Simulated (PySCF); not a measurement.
**19F chemical shifts**

[PySCF 2.14.0 with density-fitted response routines: NMR shieldings at PBE0/pcSseg-1/GIAO; structure optimised with GFN2-xTB; one conformer; isolated molecule; non-relativistic; fast rotation and ring inversion assumed for equivalent nuclei]

Shieldings were converted by a linear fit to measured shifts: 19F: δ = 146.13 − 0.903σ +14.6 on sp3 carbon (rms 6.0 ppm, 223 shifts, 7.0 ppm with the 5 outliers that the fit left out vs CFCl3, solution or neat liquid). Occasional misses reach two or three times the rms, and more in compound classes unlike the fitted ones.

Q: Give the 19F shifts of `FC1=C[SiH2]OC=CC1`.

A: 
```csv
compound,environment,δ (ppm)
FC1=C[SiH2]OC=CC1,vinylic fluorine,-39.5
```

Q: Match the shifts -46.6, -85.1, -114.6, -215.9 ppm to `CC(F)(F)Cl`, `C#C[Si@@H]1OCC[C@@H]1F`, `C#CC(C)(F)F`, `FC(F)CCl`.

A: -46.6: CC(F)(F)Cl (fluorine of a CF2 group); -85.1: C#CC(C)(F)F (fluorine of a CF2 group); -114.6: FC(F)CCl (fluorine of a CF2 group); -215.9: C#C[Si@@H]1OCC[C@@H]1F (fluorine on an sp3 carbon).

Run times: 5 timed runs behind this (PBE0/pcSseg-1 NMR shielding; inputs of 8 to 15 atoms) took 4.9 s to 1.8 min of wall time each (median 21 s), on one thread of Arm Neoverse N1 or Intel Xeon at 2.5 GHz (where recorded). Some hosts were shared, so the times are rough.
